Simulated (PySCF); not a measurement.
Isomers of C8H11P, from PBE0-D3(BJ)/def2-SVP geometry optimisation, gas phase in PySCF 2.14.0. One conformer each, no zero-point energy, no frequencies.

**Question.** Which isomer lies lower at this level?
A. `[CH3:1][P:2]([CH3:3])[c:4]1[cH:5][cH:6][cH:7][cH:8][cH:9]1` with C1–P2–C4–C5 -76°: A = 2857, B = 921.9, C = 769.9 MHz, dipole 1.23 D
B. `[CH3:1][CH2:2][c:3]1[cH:4][cH:5][p:6][c:7]([CH3:8])[cH:9]1` with C1–C2–C3–C4 -87°: A = 2366, B = 968.4, C = 733.8 MHz, dipole 2.07 D

**Answer.** A. That is `CP(c1ccccc1)C` (dimethylphenylphosphine), 4.1 kcal/mol below the other.

| SMILES | mapped SMILES | E (Eh) | relative (kcal/mol) | relative (kJ/mol) | dipole (D) |
| --- | --- | --- | --- | --- | --- |
| CP(C)c1ccccc1 | [CH3:1][P:2]([CH3:3])[c:4]1[cH:5][cH:6][cH:7][cH:8][cH:9]1 | -652.01590 | 0.0 | 0.0 | 1.23 |
| CCc1ccpc(C)c1 | [CH3:1][CH2:2][c:3]1[cH:4][cH:5][p:6][c:7]([CH3:8])[cH:9]1 | -652.00934 | 4.1 | 17.2 | 2.07 |

Timing: of two timed runs behind this (PBE0-D3(BJ)/def2-SVP geometry optimisation; inputs of 20 atoms), the shorter needed 2 min of wall time and the longer 3.6 min, on one thread of Arm Neoverse V1. The hosts were shared, so the times are rough.
